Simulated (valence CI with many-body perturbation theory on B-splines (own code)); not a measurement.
## Level structure of Ts XXXVII

Method: configuration interaction combined with many-body perturbation theory (CI+MBPT): three valence electrons over a frozen Dirac-Fock core [Xe] 4f14 5d10, a basis of 7 s, 7 p, 7 d, 7 f, 4 g, 2 h functions for each j, with the one-electron correlation potential Σ1, the two-electron term Σ2, the three-electron term Σ3, Breit, model QED; selected CI, second order for the rest, scaled by the run's own slope (own B-spline code, finite nucleus).

The last digits are not significant, and no measured levels were compared; by estimate large intervals hold to a few tenths of a per cent, small ones and those within an open d or f shell to about a per cent. Excitations out of the core, of the other parity, are not computed and may begin above about 180 eV (a cautious bound); beyond it only levels of the ground parity were kept, without lifetimes. The start configuration was taken from a lighter ion of the sequence.

Levels 91 to 135 of 147, with energies above the lowest level, (5f5/2^3) J=9/2. "Leading %" is the weight of the configuration and term that name the level; weights of strongly mixed levels are sums over their largest components and can fall short. In the jj column 3d3/2^4 stands for four electrons in 3d with j = 3/2. Lifetimes count E1, E2, E3, M1 and M2 decay at the calculated energies, and are blank where another channel may lead or the interval is too uncertain; long ones can be off by a factor of two.

```tsv
No.	Configuration	Term	J	E (eV)	Leading %	Second component	Lifetime	Leading jj
91	5f.6s.6p	4G	7/2	117.32	37	35 % 5f.6s.6p 2G	90.8 ps	5f5/2 6s 6p1/2 (99 %)
92	5f2.6p	2F°	5/2	117.47	39	29 % 5f2.6p 2D°	43.8 ps	5f7/2^2 6p1/2 (99 %)
93	5f.6s.6p	4F	3/2	118.27	48	40 % 5f.6s.6p 2D	89.8 ps	5f5/2 6s 6p1/2 (100 %)
94	5f.6s.6p	2D	5/2	118.36	29	19 % 5f.6s.6p 4D	86.6 ps	5f5/2 6s 6p1/2 (99 %)
95	5f2.6p	2P°	1/2	123.68	76	16 % 5f2.6p 4D°	45.0 ps	5f7/2^2 6p1/2 (96 %)
96	5f.6s.6p	4D	7/2	126.78	37	28 % 5f.6s.6p 4F	1.37 ns	5f7/2 6s 6p1/2 (100 %)
97	5f.6s.6p	2G	9/2	130.47	41	32 % 5f.6s.6p 4G	89.5 ps	5f7/2 6s 6p1/2 (100 %)
98	5f.6s.6p	2D	5/2	131.08	41	30 % 5f.6s.6p 2F	85.1 ps	5f7/2 6s 6p1/2 (99 %)
99	5f.6s.6p	2G	7/2	131.13	43	28 % 5f.6s.6p 2F	80.9 ps	5f7/2 6s 6p1/2 (99 %)
100	6s2.6p	2P°	1/2	148.70	99		597 ps	6s^2 6p1/2 (99 %)
101	5f.6p2	2F°	5/2	178.67	41	30 % 5f.6p2 4G°	18.2 ps	5f5/2 6p1/2^2 (100 %)
102	5f.6p2	2F°	7/2	192.03	37	17 % 5f.6p2 2G°		5f7/2 6p1/2^2 (99 %)
103	5f2.6p	4H°	7/2	212.74	35	21 % 5f2.6p 2G°		5f5/2^2 6p3/2 (99 %)
104	5f2.6p	2H°	9/2	213.06	33	30 % 5f2.6p 4H°		5f5/2^2 6p3/2 (98 %)
105	5f2.6p	2I°	11/2	214.66	40	30 % 5f2.6p 4I°		5f5/2^2 6p3/2 (98 %)
106	5f2.6p	4G°	5/2	214.73	72	21 % 5f2.6p 2F°		5f5/2^2 6p3/2 (100 %)
107	5f2.6p	4D°	1/2	215.23	64	30 % 5f2.6p 2P°		5f5/2^2 6p3/2 (99 %)
108	5f2.6p	4F°	3/2	215.41	28	26 % 5f2.6p 4D°		5f5/2^2 6p3/2 (98 %)
109	5f2.6p	2G°	7/2	216.78	28	25 % 5f2.6p 2F°		5f5/2^2 6p3/2 (98 %)
110	5f2.6p	4F°	5/2	217.34	31	18 % 5f2.6p 2D°		5f5/2^2 6p3/2 (96 %)
111	5f2.6p	2P°	3/2	222.91	27	21 % 5f2.6p 4P°		5f5/2^2 6p3/2 (93 %)
112	5f2.6p	4G°	9/2	224.83	43	28 % 5f2.6p 2H°		5f5/2 5f7/2 6p3/2 (100 %)
113	5f2.6p	4H°	11/2	224.91	46	16 % 5f2.6p 2H°		5f5/2 5f7/2 6p3/2 (99 %)
114	5f2.6p	4I°	13/2	225.91	69	20 % 5f2.6p 2I°		5f5/2 5f7/2 6p3/2 (98 %)
115	5f2.6p	4G°	7/2	226.48	33	30 % 5f2.6p 2G°		5f5/2 5f7/2 6p3/2 (100 %)
116	5f2.6p	4D°	3/2	226.64	46	37 % 5f2.6p 2D°		5f5/2 5f7/2 6p3/2 (99 %)
117	5f2.6p	2F°	7/2	226.65	34	20 % 5f2.6p 2G°		5f5/2 5f7/2 6p3/2 (99 %)
118	5f2.6p	4G°	11/2	226.74	37	26 % 5f2.6p 2H°		5f5/2 5f7/2 6p3/2 (97 %)
119	5f2.6p	2G°	9/2	227.00	33	28 % 5f2.6p 4F°		5f5/2 5f7/2 6p3/2 (99 %)
120	5f2.6p	4D°	5/2	227.03	40	36 % 5f2.6p 2F°		5f5/2 5f7/2 6p3/2 (99 %)
121	5f2.6p	2D°	5/2	227.45	31	29 % 5f2.6p 2F°		5f5/2 5f7/2 6p3/2 (98 %)
122	5f2.6p	4G°	9/2	227.45	49	28 % 5f2.6p 2G°		5f5/2 5f7/2 6p3/2 (99 %)
123	5f2.6p	2S°	1/2	228.60	40	22 % 5f2.6p 4P°		5f5/2 5f7/2 6p3/2 (99 %)
124	5f2.6p	2G°	7/2	228.74	30	28 % 5f2.6p 4F°		5f5/2 5f7/2 6p3/2 (99 %)
125	5f2.6p	2I°	13/2	229.01	65	21 % 5f2.6p 2K°		5f5/2 5f7/2 6p3/2 (98 %)
126	5f2.6p	2H°	11/2	229.50	42	38 % 5f2.6p 2I°		5f5/2 5f7/2 6p3/2 (96 %)
127	5f2.6p	4S°	3/2	229.87	31	22 % 5f2.6p 2P°		5f5/2 5f7/2 6p3/2 (94 %)
128	5f2.6p	4D°	7/2	230.42	46	19 % 5f2.6p 2G°		5f5/2 5f7/2 6p3/2 (98 %)
129	5f2.6p	2K°	15/2	230.77	59	40 % 5f2.6p 4I°		5f5/2 5f7/2 6p3/2 (90 %)
130	5f2.6p	2D°	5/2	231.68	40	17 % 5f2.6p 2F°		5f5/2 5f7/2 6p3/2 (96 %)
131	5f2.6p	4D°	5/2	232.26	49	38 % 5f2.6p 4P°		5f5/2 5f7/2 6p3/2 (99 %)
132	5f2.6p	2D°	3/2	232.99	51	20 % 5f2.6p 4P°		5f5/2 5f7/2 6p3/2 (96 %)
133	5f2.6p	2H°	9/2	233.02	64	25 % 5f2.6p 2G°		5f5/2 5f7/2 6p3/2 (93 %)
134	5f2.6p	2P°	1/2	234.36	63	14 % 5f2.6p 4P°		5f5/2 5f7/2 6p3/2 (96 %)
135	5f2.6p	4H°	13/2	238.15	50	41 % 5f2.6p 2I°		5f7/2^2 6p3/2 (98 %)
```

Where two levels of one J and parity lie close, their mixing, g and order are uncertain.

The run behind this took 1.7 min of wall time on one thread of Intel Xeon at 2.3 GHz. The host was shared with other jobs.
